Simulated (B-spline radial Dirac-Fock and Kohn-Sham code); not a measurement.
Model: ΔSCF Dirac-Fock with Breit, self-energy and vacuum polarisation, finite nucleus, configuration average. Program: an atomic code on a B-spline grid. Free atoms and ions in their tabulated ground configurations, energies from the vacuum level.

Question: Order these levels by binding energy, lowest first.
A. Ag 3p1/2
B. Lr⁺ 4f5/2
C. Os³⁺ 4d3/2
D. Tc⁴⁺ 3p1/2
E. Sm⁷⁺ 4s
F. Mn⁴⁺ 2p1/2

Answer: C (338.9 eV), E (471.2 eV), D (513.0 eV), A (613.5 eV), B (693.7 eV), F (730.7 eV).

Values without a named source are computed, but for edge energies of neutral atoms, which are taken from tables.
